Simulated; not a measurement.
Question: The polonium ion Po+, [Hg] 6p3. Calculated with a radial shooting solver on a logarithmic mesh with Libxc functionals: non-relativistic Kohn-Sham, exchange-only B88, spin-polarised, spherical densities, point nucleus. Every spin shell is full or empty, so the densities are truly spherical. Functionals are evaluated on that one density, not self-consistently. Rank these orbital-free kinetic functionals by their error against the exact value of the orbitals, and give that value: Thomas-Fermi, von Weizsacker, TF + vW, TF + vW/9, TF + vW/5, APBEK, revAPBEK, Perdew 92, Thakkar, LKT, PG1, DePristo-Kress, Ernzerhof.

Answer: Exact: 20676.3 hartree. From best to worst, with 100 (|E| - |E exact|)/|E exact| (equal figures are ties): APBEK +0.06, DePristo-Kress -0.19, revAPBEK +0.19, Ernzerhof -0.46, Perdew 92 -0.66, TF + vW/9 -0.66, Thakkar -0.78, TF + vW/5 +2.43, Thomas-Fermi -4.53, PG1 +12.18, LKT +15.63, TF + vW +30.29, von Weizsacker -65.18.

The run behind this took 0.43 s of wall time on one thread (processor not recorded).
